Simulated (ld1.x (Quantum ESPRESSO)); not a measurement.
## Scattering properties, TM potential for beryllium (Be)

ld1.x (Quantum ESPRESSO) 7.5 input, shortened:

```
&input
   title='Be', zed=4., rel=1, dft='PBE', iswitch=3,
   config='[He] 2s1 2p0 3d-2'
 /
 &inputp
   pseudotype=2, tm=.true., lloc=2,
   nlcc=.false.
 /
3
2S  1  0   1.00   0.00  1.25  1.25  0.0
2P  2  1   0.00   0.00  3.05  3.05  0.0
3D  3  2  -2.00   0.25  2.45  2.45  0.0
 &test
   configts(1)='2s1 2p0'
 /
```

The phase is arctan(r·u′/u) with u = r·R(r), unwrapped; energies in Ry, scanned from -3 to 5 Ry. A pole is an energy at which the radial function vanishes at the test radius. The pseudo phase is shifted by a multiple of π to meet the all-electron one at the reference energy, and phase errors are pseudo minus all-electron; the curves can meet again beyond the range given. Levels narrower than the energy grid can be missing from the lists of poles.

Task: For each channel, where are the poles, and over which energies does the pseudopotential scatter like the atom?

Result:

```csv
channel,radius (bohr),reference energy (Ry),"poles, all-electron","poles, pseudo",unbroken range about the reference energy with phases within 0.05 rad,phase error 1 Ry above the reference energy (rad)
s,3.30,-1.01,"-0.66, 2.97","-0.66, 2.58",below 0.6,-0.005
p,3.30,-0.72,"-0.38, 2.60","-0.38, 3.00",below 0.5,+0.021
d,3.30,0.25,1.34,1.34,below 2.9,+0.000
```

Phases in the p channel:

| E (Ry) | all-electron | pseudo |
| --- | --- | --- |
| -3.00 | 1.369 | 1.369 |
| -2.52 | 1.343 | 1.343 |
| -2.04 | 1.300 | 1.301 |
| -1.56 | 1.217 | 1.217 |
| -1.08 | 0.906 | 0.907 |
| -0.60 | -1.310 | -1.309 |
| -0.12 | -1.713 | -1.708 |
| 0.36 | -1.954 | -1.926 |
| 0.84 | -2.816 | -2.542 |
| 1.32 | -4.270 | -4.089 |
| 1.80 | -4.557 | -4.487 |
| 2.28 | -4.665 | -4.616 |
| 2.76 | -4.733 | -4.686 |
| 3.24 | -4.794 | -4.736 |
| 3.72 | -4.871 | -4.783 |
| 4.20 | -5.021 | -4.837 |
| 4.68 | -5.677 | -4.921 |

Time and hardware: the run behind this took 0.67 s on one thread (processor not recorded).
